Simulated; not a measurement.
`N[SiH2]C[SeH]` + `CC=N` → `CC(=N)[SeH]` + `C[SiH2]N`  (formal exchange of groups at the Se–C bond)

Computed with an electronic-structure code on PBE0-D4/def2-TZVP structures; ΔE is electronic, products minus reactants. CCSD(T)/CBS is the MP2 limit (def2-TZVPP, def2-QZVPP) plus CCSD(T) − MP2 in def2-TZVPP, frozen cores. Functionals use def2-TZVPP. B3LYP here is the variant with VWN-RPA as its local correlation; programs differ in this. For Se outer-core shells are correlated without core-valence functions, which leaves a few kJ/mol of doubt a bond. Scalar relativity is left out up to krypton. Each species was taken in one conformer, which may not be the lowest.

`N[SiH2]C[SeH]`:

Cartesian coordinates in Å:
```
N -1.683 0.124 -0.400
Si -0.039 0.464 -0.748
C 1.018 -0.812 0.120
Se 0.711 -0.718 2.054
H -1.977 0.073 0.563
H -2.411 0.489 -0.992
H 0.466 1.798 -0.295
H 0.114 0.399 -2.228
H 0.702 -1.819 -0.162
H 2.085 -0.715 -0.079
H 1.013 0.717 2.168
```

`CC=N`:

Cartesian coordinates in Å:
```
C 0.397 0.637 -0.331
C -0.466 -0.224 0.531
N -0.660 -1.469 0.439
H 1.160 1.136 0.274
H 0.889 0.056 -1.114
H -0.200 1.427 -0.797
H -0.992 0.296 1.340
H -0.127 -1.858 -0.342
```

`CC(=N)[SeH]`:

Cartesian coordinates in Å:
```
C 0.221 0.453 0.917
C -0.047 0.143 -0.518
N -0.004 1.034 -1.404
Se -0.463 -1.706 -0.929
H 1.069 -0.131 1.282
H -0.645 0.200 1.532
H 0.440 1.516 1.014
H -0.207 0.693 -2.342
H -0.364 -2.202 0.449
```

`C[SiH2]N`:

Cartesian coordinates in Å:
```
C 0.620 -1.098 -0.606
Si -0.079 0.063 0.685
N -0.802 1.510 0.100
H 1.054 -1.983 -0.132
H 1.403 -0.611 -1.192
H -0.159 -1.435 -1.297
H 1.026 0.469 1.597
H -1.126 -0.665 1.453
H -0.235 2.261 -0.256
H -1.702 1.489 -0.351
```

```tsv
level	ΔE (kJ/mol)	difference from CCSD(T)/CBS
PBE-D4	-32.2	-10.2
r2SCAN-D4	-34.7	-12.7
PBE0-D4	-26.6	-4.6
B3LYP-D4	-27.1	-5.1
ωB97X-V	-22.5	-0.5
ωB97M-V	-22.1	-0.1
B2PLYP	-27.8	-5.8
PBE	-33.7	-11.7
r2SCAN	-35.0	-13.0
PBE0	-27.9	-5.9
B3LYP	-29.4	-7.4
HF/def2-TZVPP	-16.3	5.7
MP2/def2-TZVPP	-26.3	-4.3
SCS-MP2/def2-TZVPP	-23.1	-1.1
CCSD/def2-TZVPP	-19.5	2.5
CCSD(T)/def2-TZVPP	-21.8	0.2
HF/def2-QZVPP	-16.4	5.6
MP2/def2-QZVPP	-26.4	-4.4
SCS-MP2/def2-QZVPP	-23.2	-1.2
HF/CBS(def2)	-16.4	5.6
MP2/CBS(def2)	-26.4	-4.4
CCSD/CBS(def2)	-19.7	2.3
CCSD(T)/CBS	-22.0	0
```

Largest T1 diagnostic among the species: 0.012.

From PBE to PBE0 (25 % exact exchange), in def2-TZVPP and without D4, ΔE moves by +5.7 kJ/mol. In def2-TZVPP, CCSD(T) changes the Hartree–Fock value by −5.6 kJ/mol (the triples alone add −2.3 kJ/mol) and MP2 changes it by −10.0 kJ/mol.

CCSD(T)/CBS has its own doubt, a few kJ/mol and more with outer-core shells, so smaller differences from it don't rank the levels.

Wall-clock times of runs on species here (8 to 11 atoms): PBE-D4/def2-TZVPP single point (4 runs), 1.1 to 2.9 s each; B3LYP-D4/def2-TZVPP single point (4 runs), 1.3 to 5.5 s each; wB97X-V/def2-TZVPP single point (4 runs), 2.8 to 9.5 s each; wB97M-V/def2-TZVPP single point (4 runs), 3.6 to 14 s each; PBE0-D4/def2-TZVP relaxation (4 runs), 16 to 33 s each; PBE0-D4/def2-TZVP vibrational analysis (3 runs), 29 to 96 s each. They ran on 2 to 4 threads of Arm Neoverse V1 or Arm Neoverse V2 (where recorded). Some hosts were shared, and the program was a development build.
